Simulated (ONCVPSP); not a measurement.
**Which change was made? (Ac, ONCV)**

```
Element                 : actinium
Generator               : ONCVPSP 4.0.1
Type                    : optimised norm-conserving Vanderbilt (ONCV)
Functional              : PBE
Relativity              : scalar-relativistic
Frozen core             : [Rn]
Valence charge          : 3
Reference configuration : 6d1 7s2
Partial waves           : 7s: rc 3.95 bohr, ncon 4, nbas 9, qcut 1.5 1/bohr, 2 projectors, debl 0.9 Ha; p scattering state at 0.09 Ha: rc 4.35 bohr, ncon 4, nbas 7, qcut 2.3 1/bohr, 1 projector; 6d: rc 3.35 bohr, ncon 4, nbas 8, qcut 3.2 1/bohr, local; f scattering state at 0.4 Ha: rc 3.45 bohr, ncon 4, nbas 7, qcut 3.4 1/bohr, 2 projectors, debl 3.7 Ha
Local potential         : the d channel
Core correction         : Teter function, fcfact 1.5, rcfact 1.75
```

In the p channel the program set the typed energies aside and used 0.050 Ha. In the f channel the program set the typed energies aside and used 0.001, 3.701 Ha.

Cutoffs, loose and tight: the cutoffs (Ha) at which the residual kinetic energy of the hardest occupied pseudo-wave falls to 1 and 0.1 mHa per electron. They do not see the model core or the augmentation charge, which bear on the density cutoff. Test errors are all-electron minus pseudo excitation energies from the reference, over the configurations 6d1 7s1; 6d1 7s0; 6d1 7s1.5; 6d1.5 7s1.5; variants that change the core or the reference have their own tests. The largest error is taken over the tests solved by every variant that gives reliable tests at all, those not shown here included: 6d1 7s1; 6d1 7s1.5; 6d1.5 7s1.5.

The base gives: outcome: generated, projector energies reset by the program; cutoff, loose: 3.7 Ha; cutoff, tight: 13 Ha; bound ghosts: none; GHOST(+) flags above zero: s, p; largest test error (meV): -66.

Task: After one change the result is: outcome: generated, projector energies reset by the program; cutoff, loose: 3.7 Ha; cutoff, tight: 13 Ha; bound ghosts: none; GHOST(+) flags above zero: s, p; largest test error (meV): -79. Which change was it?
A. core correction Teter function, fcfact 2, rcfact 1.75
B. core correction Teter function, fcfact 3.4, rcfact 1.75
C. core correction Teter function, fcfact 7.6, rcfact 1.75

Result: A. The others give: core correction Teter function, fcfact 3.4, rcfact 1.75 → outcome: generated, projector energies reset by the program; cutoff, loose: 3.7 Ha; cutoff, tight: 13 Ha; bound ghosts: none; GHOST(+) flags above zero: s, p; largest test error (meV): -107 | core correction Teter function, fcfact 7.6, rcfact 1.75 → outcome: generated, projector energies reset by the program; cutoff, loose: 3.7 Ha; cutoff, tight: 13 Ha; bound ghosts: none; GHOST(+) flags above zero: s, p; largest test error (meV): -155.

Cost: 4 timed runs behind this took 5.9 to 8.8 s of wall time each, on one thread (processor not recorded).
